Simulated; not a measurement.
`[F][AlH][CH2][SiH3]` + H₂S → `[F][AlH][CH2]S` + SiH₄  (substitution at a C–Si bond)

Gas-phase electronic energies from the program, PBE0-D4/def2-TZVP geometries. CBS: MP2 limit from def2 TZ/QZ plus the TZ coupled-cluster correction, frozen cores. This one scheme is used for every species. DFT in def2-TZVPP. One conformer a species, not always the lowest.

`[F][AlH][CH2][SiH3]`:

```xyz
10

F    -2.332    1.581   -0.651
Al   -1.516    0.170   -0.920
C     0.400    0.163   -0.652
Si    0.940   -0.261    1.085
H    -2.377   -1.071   -1.373
H     0.846   -0.571   -1.333
H     0.805    1.150   -0.904
H     0.380   -1.583    1.486
H     0.432    0.756    2.046
H     2.421   -0.332    1.216
```

H₂S:

```xyz
3

S     0.110    0.468   -0.391
H    -0.854    0.214    0.506
H     0.744   -0.682   -0.115
```

`[F][AlH][CH2]S`:

```xyz
8

F    -2.173   -1.318    0.078
Al   -0.590   -1.273   -0.376
C     0.480    0.318   -0.007
S    -0.454    1.607    0.837
H     0.000   -2.541   -1.102
H     0.872    0.680   -0.964
H     1.342    0.003    0.591
H     0.523    2.525    0.942
```

SiH₄:

```xyz
5

Si    0.000    0.000    0.000
H    -0.162    1.222    0.827
H     1.405   -0.473    0.086
H    -0.332    0.311   -1.413
H    -0.911   -1.060    0.501
```

| level | ΔE (kJ/mol) |
| --- | --- |
| r2SCAN0 | 72.6 |
| CCSD(T)/def2-SVP | 70.3 |

(1) What does CCSD(T)/CBS give? (An estimate is asked.)

(2) What do rigid-rotor, harmonic-oscillator terms from PBE0-D4/def2-TZVP frequencies (298.15 K, 1 bar) make of the CCSD(T)/CBS value? (An estimate is asked.)

Largest T1 diagnostic among the species: 0.012.

Answers

(1) The calculation gave: +71.4 kJ/mol. The listed levels differ from it by 1.2, -1.1 kJ/mol.

(2) The calculation gave: ΔZPE = +1.7 kJ/mol, ΔH = +71.7 kJ/mol, ΔS = -16 J/(mol·K), ΔG = +76.6 kJ/mol. Modes under 50 cm⁻¹ make the entropy rough.

From BLYP to BHLYP (50 % exact exchange), in def2-TZVPP and without D4, ΔE moves by +4.5 kJ/mol. Leaving LDA and LC-ωPBE aside and taking each functional with its dispersion term where it has one, the values, not all of them listed here, spread over 10.0 kJ/mol, from BLYP-D4 to B97M-V. LDA lies +3.6 kJ/mol from PBE without D4.

CCSD(T)/CBS has its own doubt, a few kJ/mol and more with outer-core shells, so smaller differences from it don't rank the levels.

Wall-clock times of runs on species here (3 to 10 atoms): CCSD(T)/def2-SVP single point (4 runs), 0.15 to 3.4 s each; BLYP-D4/def2-TZVPP single point (4 runs), 0.2 to 2.9 s each; LC-wPBE/def2-TZVPP single point (2 runs), 3.3 to 3.7 s each; B97M-V/def2-TZVPP single point (4 runs), 0.55 to 13 s each; CCSD(T)/def2-TZVPP single point (4 runs), 0.3 s to 1.7 min each; PBE0-D4/def2-TZVP vibrational analysis (4 runs), 2.9 s to 2.7 min each. They ran on 2 threads of Arm Neoverse V1 (where recorded). Some hosts were shared, so the times are rough. The program was a development build.
